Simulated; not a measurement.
Reactions of C3H9BO, SMILES `CCB(C)O`.

Computed with an electronic-structure code on PBE0-D4/def2-TZVP structures; ΔE is electronic, products minus reactants. CCSD(T)/CBS is the MP2 limit (def2-TZVPP, def2-QZVPP) plus CCSD(T) − MP2 in def2-TZVPP, frozen cores. This one scheme is used for every species. Functionals use def2-TZVPP. For Br outer-core shells are correlated without core-valence functions, which leaves a few kJ/mol of doubt a bond. Scalar relativity is left out up to krypton. Each species was taken in one conformer, which may not be the lowest. Close contacts that the SMILES don't draw, and that count in the energies: O···B 1.66 Å in `BC(C)(C)O`.

| reaction | ωB97X-V (kJ/mol) | CCSD(T)/CBS(def2) (kJ/mol) |
| --- | --- | --- |
| `CCB(C)O` → `CBO` + ethylene | 157 | 146 |
| `CCB(C)O` → `CC(C)BO` | 56 | 55 |
| `CCB(C)O` + H₂O → `CB(O)CO` + CH₄ | 45 | 57 |
| `CCB(C)O` → `BC(C)(C)O` | 248 | 253 |
| `CCB(C)O` + H₂ → `CCBO` + CH₄ | -16 | -15 |
| `CCB(C)O` + H–F → `CCB(C)F` + H₂O | -14 | -10 |
| `CCB(C)O` + `FB[SiH3]` → `CCB(C)F` + `OB[SiH3]` | -15 | -14 |
| `CCB(C)O` + HBr → `CCB(O)Br` + CH₄ | -80 | -84 |
| `CCB(C)O` → `BCC(C)O` | 257 | 262 |
| `CCB(C)O` + H₂ → `CBCC` + H₂O | 125 | 123 |

Largest T1 diagnostic: 0.014, for `OB[SiH3]`.

Wall-clock times of runs on species here (2 to 14 atoms): PBE0-D4/def2-TZVPP single point (18 runs), 0.05 to 5.5 s each; PBE0-D4/def2-TZVP vibrational analysis (16 runs), 0.15 s to 4 min each. They ran on 2 to 4 threads of various AMD EPYC, Arm Neoverse and Intel Xeon processors (where recorded). Some hosts were shared, so the times are rough. The program was a development build.
